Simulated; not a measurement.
All-electron atom: the americium ion Am22+ in [Xe] 4f14 5d5. All-electron calculation, Dirac Kohn-Sham, BLYP, spin-unpolarised, spherical densities, finite nucleus; open shells fill j = l - 1/2 first; Fermi nuclear charge, rms radius 5.9048 fm. Program: a radial shooting solver on a logarithmic mesh with Libxc functionals. Some entries of the table are withheld. Estimate them.

| orbital | occ. | eigenvalue (eV) | <1/r> (bohr^-1) | <r^2> (bohr^2) |
|---|---|---|---|---|
| 1s1/2 | 2 | -125603.6 | 129.8 | 0.0002391 |
| 2s1/2 | 2 | -24166.31 | 33.07 | 0.003502 |
| 2p1/2 | 2 | (1) | 33.08 | 0.002391 |
| 2p3/2 | 4 | (2) | 23.66 | 0.003552 |
| 3s1/2 | 2 | -6540.939 | 12.00 | 0.02265 |
| 3p1/2 | 2 | -6174.961 | 11.92 | 0.02025 |
| 3p3/2 | 4 | -5129.312 | 9.423 | 0.02632 |
| 3d3/2 | 4 | (3) | 9.327 | 0.01965 |
| 3d5/2 | 6 | (4) | 8.840 | 0.02126 |
| 4s1/2 | 2 | -2063.218 | 5.164 | 0.1038 |
| 4p1/2 | 2 | -1895.229 | 5.060 | 0.1029 |
| 4p3/2 | 4 | -1616.047 | 4.204 | 0.1292 |
| 4d3/2 | 4 | -1347.621 | 4.032 | 0.1269 |
| 4d5/2 | 6 | -1296.519 | 3.861 | 0.1350 |
| 4f5/2 | 6 | (5) | 3.618 | 0.1244 |
| 4f7/2 | 8 | (6) | 3.554 | 0.1281 |
| 5s1/2 | 2 | (7) | 2.401 | 0.4102 |
| 5p1/2 | 2 | -754.0955 | (8) | 0.4335 |
| 5p3/2 | 4 | -676.9044 | (9) | 0.5250 |
| 5d3/2 | 4 | (10) | 1.852 | 0.5939 |
| 5d5/2 | 1 | (11) | 1.796 | 0.6227 |

Answer. 
(1) 2p1/2 eigenvalue (eV): -23377.03
(2) 2p3/2 eigenvalue (eV): -18881.50
(3) 3d3/2 eigenvalue (eV): -4545.522
(4) 3d5/2 eigenvalue (eV): -4337.071
(5) 4f5/2 eigenvalue (eV): -943.6418
(6) 4f7/2 eigenvalue (eV): -929.7875
(7) 5s1/2 eigenvalue (eV): -823.6473
(8) 5p1/2 <1/r> (bohr^-1): 2.308
(9) 5p3/2 <1/r> (bohr^-1): 2.009
(10) 5d3/2 eigenvalue (eV): -569.9250
(11) 5d5/2 eigenvalue (eV): -556.6583

Timing: the run behind this took 0.16 s of wall time on one thread (processor not recorded).
